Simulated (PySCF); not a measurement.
## Electron correlation in Sg¹⁰¹⁺ (seaborgium, charge +101)

Starting occupation: [He] 2s2 2p1, 2p3/2 with m_j = +3/2. All numbers are calculated (PySCF 2.14, X2C-1e with screened-nucleus spin-orbit coupling, Gaussian nucleus, in an even-tempered Gaussian basis (15 s from 120 bohr⁻², ratio 2.4; 14 p from 150 bohr⁻², ratio 2.4; 5 d from 480 bohr⁻², ratio 2.6; 4 f from 720 bohr⁻², ratio 2.6)). Frozen: nothing; 5 electrons correlated; the 22 highest virtual spinors left out.

MP2 pair energies summed by pair of shells (mhartree):

| pair | energy | share (%) |
| --- | --- | --- |
| 2s1/2-2s1/2 | -219.75 | 50.6 |
| 1s1/2-1s1/2 | -110.53 | 25.4 |
| 1s1/2-2s1/2 | -48.66 | 11.2 |
| 2p3/2-2s1/2 | -46.49 | 10.7 |
| 1s1/2-2p3/2 | -9.29 | 2.1 |

Total MP2 correlation energy: -434.71 mhartree.

At this charge the one-electron X2C treatment keeps the bare 1/r₁₂, with no two-electron picture change or Breit term. That inflates the 1s pair energies well beyond their four-component values.
